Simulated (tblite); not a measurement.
Compound: C6H9NO2.
Numbering: `[CH3:1][C@@H:2]1[CH2:3][O:4][C@@H:5]([C:6]#[N:7])[CH2:8][O:9]1` (hydrogens: H10, H11, H12 on C1; H13 on C2; H14, H15 on C3; H16 on C5; H17, H18 on C8)

Computed with GFN2-xTB (tblite), gas phase: Langevin dynamics at 200 K from the optimised GFN2-xTB geometry, time step 0.5 fs, friction 0.01 fs⁻¹, 2000 steps. The instantaneous temperature is 2·E(kin)/(3Nk) with all 3N coordinates.

```tsv
t (fs)	T (K)	E(pot) above start (eV)	C1–C2 (Å)	C2–C3 (Å)	C3–O4 (Å)	O4–C5 (Å)	C5–C6 (Å)	C1–H10 (Å)
0	170	0.000	1.520	1.534	1.412	1.417	1.448	1.086
25	115	0.296	1.522	1.531	1.408	1.400	1.442	1.080
50	136	0.251	1.532	1.543	1.432	1.423	1.459	1.084
75	105	0.382	1.546	1.522	1.425	1.435	1.435	1.070
100	179	0.398	1.526	1.479	1.401	1.413	1.419	1.081
125	238	0.356	1.558	1.549	1.400	1.394	1.480	1.086
150	159	0.450	1.546	1.585	1.405	1.402	1.475	1.064
175	183	0.419	1.548	1.536	1.373	1.450	1.441	1.099
200	191	0.509	1.521	1.534	1.403	1.475	1.475	1.099
225	166	0.561	1.496	1.543	1.419	1.376	1.467	1.103
250	210	0.451	1.508	1.508	1.427	1.387	1.462	1.078
275	228	0.476	1.529	1.553	1.430	1.416	1.457	1.070
300	217	0.504	1.516	1.588	1.409	1.437	1.447	1.087
325	208	0.531	1.504	1.571	1.393	1.491	1.439	1.079
350	246	0.446	1.476	1.570	1.415	1.443	1.438	1.121
375	223	0.486	1.494	1.523	1.477	1.400	1.468	1.081
400	233	0.452	1.543	1.480	1.454	1.420	1.518	1.050
425	223	0.403	1.539	1.524	1.398	1.407	1.422	1.101
450	199	0.422	1.492	1.568	1.387	1.432	1.418	1.134
475	166	0.521	1.509	1.544	1.415	1.418	1.482	1.080
500	180	0.485	1.554	1.540	1.456	1.431	1.506	1.069
525	184	0.537	1.541	1.514	1.418	1.349	1.448	1.080
550	186	0.480	1.573	1.505	1.389	1.415	1.453	1.096
575	198	0.347	1.524	1.551	1.394	1.436	1.453	1.083
600	177	0.344	1.533	1.540	1.394	1.443	1.427	1.065
625	153	0.300	1.527	1.502	1.434	1.467	1.410	1.099
650	172	0.286	1.546	1.549	1.412	1.422	1.424	1.097
675	159	0.243	1.561	1.533	1.395	1.383	1.484	1.062
700	145	0.347	1.536	1.508	1.417	1.409	1.463	1.104
725	171	0.237	1.514	1.547	1.442	1.425	1.457	1.105
750	140	0.292	1.517	1.540	1.390	1.416	1.437	1.099
775	188	0.219	1.496	1.517	1.387	1.433	1.440	1.082
800	129	0.340	1.520	1.589	1.450	1.432	1.469	1.094
825	162	0.312	1.545	1.514	1.436	1.395	1.480	1.075
850	201	0.254	1.580	1.513	1.383	1.441	1.460	1.082
875	158	0.357	1.564	1.549	1.412	1.426	1.423	1.097
900	128	0.547	1.496	1.481	1.428	1.428	1.452	1.058
925	199	0.345	1.535	1.560	1.445	1.412	1.423	1.085
950	178	0.323	1.491	1.526	1.414	1.425	1.475	1.100
975	187	0.381	1.531	1.550	1.421	1.432	1.445	1.087
1000	156	0.362	1.524	1.546	1.449	1.445	1.462	1.055
```

Task: From 500 fs on, how do temperature and potential energy compare with equipartition?

Result: The mean temperature of these 21 frames is 169 K against the target 200 K, and the mean potential energy 0.35 eV against 48 × kT/2 = 0.41 eV for 48 classical harmonic modes. For 18 atoms in a canonical ensemble the temperature itself scatters by T·√(2/(3N)) = 38 K; here its standard deviation is 21 K. The whole run lasts only 10 friction times of 100 fs, so these averages carry a wide statistical error.

Task: What are the kinetic and total energies of the listed frame with the highest potential energy?

Result: The one at 225 fs, 0.561 eV above the start. Its kinetic energy is 3NkT/2 = 0.386 eV at 166 K, so the sum is 0.95 eV; over the listed frames the sum runs from 0.39 to 1.02 eV, since the thermostat adds and removes energy.

Task: How much do the listed bonds fluctuate from 500 fs on?

Result: 
```
  bond  at the start (Å)  mean (Å)  standard deviation (Å)
 C1–C2             1.520     1.534                   0.024
 C2–C3             1.534     1.532                   0.024
 C3–O4             1.412     1.418                   0.023
 O4–C5             1.417     1.422                   0.024
 C5–C6             1.448     1.452                   0.023
C1–H10             1.086     1.084                   0.015
```

The motion is classical and holds no zero-point motion.

What follows is the cost of the whole dynamics run. On one thread, Arm Neoverse V1 (aarch64), no GPU, shared host with 32 logical CPUs at a one-minute load of 11, this took 13 s of wall time and 0.18 GiB of memory at its peak.
